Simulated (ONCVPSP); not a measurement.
## Pa (Z = 91): ONCV pseudisation with LDA (Perdew-Zunger), scalar-relativistic reference atom.

* Element: Pa (Z = 91)
* Generator: ONCVPSP 4.0.1
* Type: optimised norm-conserving Vanderbilt (ONCV)
* Functional: LDA (Perdew-Zunger)
* Relativity: scalar-relativistic
* Frozen core: [Xe] 4f14 5d10 6s2
* Valence charge: 11
* Reference configuration: 5f2 6p6 6d1 7s1.75 7p0.25
* Partial waves: 7s: rc 3.20 bohr, ncon 5, nbas 8, qcut 1.6 1/bohr, 1 projector; 6p+7p: rc 2.50 bohr, ncon 4, nbas 9, qcut 6 1/bohr, 2 projectors; 6d: rc 4.00 bohr, ncon 3, nbas 7, qcut 3.1 1/bohr, 2 projectors, debl 0.9 Ha; 5f: rc 1.30 bohr, ncon 4, nbas 8, qcut 7.9 1/bohr, 2 projectors, debl 3.7 Ha
* Local potential: polynomial inside 1.15 bohr (lpopt 3, dvloc0 0 Ha)
* Core correction: none

Poles of the logarithmic derivatives, all-electron (AE) and pseudo (PS). Narrow ghost or core levels that the grid stepped over were put in at their known energies. s: poles at -1.7, 0.9, 4.3 (AE) and 0.7, 2.5 (PS) Ha. p: poles at -0.4, 4.0 (AE) and -0.4, 4.0 (PS) Ha. d: poles at 0.0, 1.5, 3.8 (AE) and -0.2, 0.0, 1.5, 4.1 (PS) Ha. f: poles at 2.7 (AE) and 2.7 (PS) Ha. Test radii: s 3.26, p 2.53, d 4.06, f 1.32 bohr.

* Cutoffs needed: 141 Ha and 165 Ha (the cutoffs (Ha) at which the residual kinetic energy of the hardest occupied pseudo-wave falls to 1 and 0.1 mHa per electron)
* Ghost test: ghosts flagged at negative energy: s at -284.6 eV, s at -57.6 eV, d at -4.7 eV; GHOST(+) flagged for p at 3.9 eV; a true bound ghost makes a file unfit for plane-wave use
* Configuration tests: 1 of 4 tests not solved or not reliable

Run time: the ONCVPSP run behind this needed 8.8 s (wall time) on one thread (processor not recorded).
